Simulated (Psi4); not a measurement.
Here is a job for Psi4.
```
memory 2 GB

molecule mol {
-1 1
Cl    0.000000    0.000000    0.000000
}

set {
  basis 6-31g**
  reference rks
}

energy('tpss')
print_variables()
```

Task: What does this run give for the total energy, number of basis functions?

Result: 
| Quantity | Value |
|---|---|
| total energy | -460.2530 Eh |
| number of basis functions | 19 |

A gas-phase anion may not be bound at this level; its values then depend on the basis.
